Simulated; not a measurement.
## Cost against result

Saddle point of CH$_{8}$ClF$_{3}$OSi$_{2}$, closed shell (CH₆F₂OSi₂ ([CH3][Si]([F])([F])[O][SiH3]) + HCl + HF → CH₃ClF₂Si ([CH3][Si]([F])([F])[Cl]) + SiH₄O ([OH][SiH3]) + HF (still joined by a long Si–O bond); bonds formed: Si1–Cl8, O2–H9, H7–F10; bonds broken: H7–Cl8, H9–F10; bonds weakened to dative contacts: Si1–O2), PBE0-D4/def2-TZVP structure:

```json
{"atom": "Si1", "x (Å)": "-0.4985", "y (Å)": "0.7285", "z (Å)": "0.5534"}
{"atom": "O2", "x (Å)": "0.5199", "y (Å)": "-0.0190", "z (Å)": "-0.6283"}
{"atom": "Si3", "x (Å)": "0.1977", "y (Å)": "0.0494", "z (Å)": "-2.3189"}
{"atom": "F4", "x (Å)": "-1.5478", "y (Å)": "1.1655", "z (Å)": "-0.6120"}
{"atom": "F5", "x (Å)": "0.0153", "y (Å)": "2.1634", "z (Å)": "0.9636"}
{"atom": "C6", "x (Å)": "-1.5478", "y (Å)": "-0.3001", "z (Å)": "1.6563"}
{"atom": "H7", "x (Å)": "2.2465", "y (Å)": "-0.7293", "z (Å)": "1.0576"}
{"atom": "Cl8", "x (Å)": "1.4313", "y (Å)": "-0.0164", "z (Å)": "2.2141"}
{"atom": "H9", "x (Å)": "1.4666", "y (Å)": "-0.5353", "z (Å)": "-0.3634"}
{"atom": "F10", "x (Å)": "2.4961", "y (Å)": "-1.0830", "z (Å)": "0.0435"}
{"atom": "H11", "x (Å)": "0.1708", "y (Å)": "1.4574", "z (Å)": "-2.7510"}
{"atom": "H12", "x (Å)": "1.3665", "y (Å)": "-0.6668", "z (Å)": "-2.8743"}
{"atom": "H13", "x (Å)": "-1.0548", "y (Å)": "-0.6767", "z (Å)": "-2.5953"}
{"atom": "H14", "x (Å)": "-1.2214", "y (Å)": "-1.3401", "z (Å)": "1.6270"}
{"atom": "H15", "x (Å)": "-1.4505", "y (Å)": "0.0373", "z (Å)": "2.6885"}
{"atom": "H16", "x (Å)": "-2.5900", "y (Å)": "-0.2349", "z (Å)": "1.3392"}
```

Barriers are electronic and count from the start structure reached by relaxing down the imaginary mode.

Program: an electronic-structure code. Basis: as named in each row. Cores are frozen in the correlated methods. B3LYP uses VWN-RPA correlation. Extrapolation: Hartree–Fock as exp(−7.88 √X), correlation as X^−2.97.

Times are rough, for one single point on 4 threads of a shared host (AMD EPYC 7R13), with one NVIDIA H100 (or a share of it) where marked.

The estimate by CCSD(T) at an estimated basis limit (MP2 extrapolated from triple and quadruple zeta, plus CCSD(T) − MP2 in triple zeta) is 99.4 kJ/mol.

```tsv
method	basis	time (s)	barrier (kJ/mol)	method less estimate
HF	STO-3G	under 1	-75.4	-174.8
PBE-D4	STO-3G	under 1	-215.9	-315.3
SPW92	def2-SVP	under 1	-3.2	-102.6
B3LYP-D4	6-31G	2	18.8	-80.6
PBE-D4	def2-SVP	2	48.7	-50.7
PBE0-D4	def2-SVP	2	62.0	-37.4
B3LYP-D4	def2-TZVPP	4 (H100)	95.5	-3.9
r2SCAN-D4	def2-TZVPP	4 (H100)	73.7	-25.8
SPW92	def2-TZVPP	4 (H100)	18.7	-80.8
BLYP-D4	def2-TZVPP	4 (H100)	87.7	-11.7
PBE0-D4	def2-TZVPP	5 (H100)	80.4	-19.0
PBE-D4	def2-TZVPP	6 (H100)	67.6	-31.9
BHLYP-D4	def2-TZVPP	6 (H100)	109.8	10.3
wB97M-V	def2-TZVPP	6 (H100)	88.0	-11.4
B2PLYP	def2-TZVPP	6 (H100)	100.6	1.1
RPA on PBE	def2-TZVPP	6 (H100)	105.2	5.8
B97M-V	def2-TZVPP	7 (H100)	100.4	1.0
r2SCAN0-D4	def2-TZVPP	7 (H100)	83.1	-16.4
CAM-B3LYP-D4	def2-TZVPP	7 (H100)	93.5	-5.9
PBE-QIDH	def2-TZVPP	7 (H100)	90.1	-9.3
wB97X-V	def2-TZVPP	8 (H100)	92.9	-6.5
wB97M-V	def2-SVP	8	64.8	-34.6
CCSD(T)	def2-SVP	9 (H100)	105.8	6.3
MP2	def2-QZVPP	13 (H100)	93.5	-5.9
CCSD(T)	def2-TZVPP	22 (H100)	104.5	5.0
```

All methods are single points on the PBE0-D4 structures; a negative value means that the method puts the saddle structure below the start.

The T1 diagnostic stays at or below 0.012.

Labels in which every atom is bracketed show which atoms are joined, not bond orders.
